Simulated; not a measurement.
Q: These are the eigenvalues of the occupied orbitals of an atom or ion with whole-number occupations (hartree). Method: Dirac Kohn-Sham, LB94 model potential, spin-unpolarised, spherical densities, finite nucleus; Fermi nuclear charge, rms radius of each element as measured or else 0.836 A^(1/3) + 0.57 fm; computed with a radial shooting solver on a logarithmic mesh with Libxc functionals.

orbital  eigenvalue
1s1/2     -5380.755
2s1/2     -1050.051
2p1/2     -1018.617
2p3/2     -790.7296
3s1/2     -279.2011
3p1/2     -264.2405
3p3/2     -210.5099
3d3/2     -186.6839
3d5/2     -176.4402
4s1/2     -80.92642
4p1/2     -73.89569
4p3/2     -59.29078
4d3/2     -48.08845
4d5/2     -45.50522
4f5/2     -30.78984
4f7/2     -30.06220
5s1/2     -24.89746
5p1/2     -21.93909
5p3/2     -17.96084
5d3/2     -13.54512
5d5/2     -12.93235
6s1/2      -9.30027
6p1/2      -8.21473
5f5/2      -7.82168
6p3/2      -7.20304

Which element is it, and in what charge state? The configuration may be excited. Open shells, if any, fill j = l - 1/2 first.

A: Z = 101, mendelevium, charge +11: Md11+ in [Rn] 5f4. The list shows which subshells hold electrons but not how many an open one holds; the 1s level, -5380.8 hartree, gives Z - s = 103.7 by -(Z - s)^2/2, which with screening and relativity narrows Z to a few neighbours, and the depths of the outer levels then fix element, charge and occupations together.

Run time: the run behind this took 0.22 s on one thread (processor not recorded).
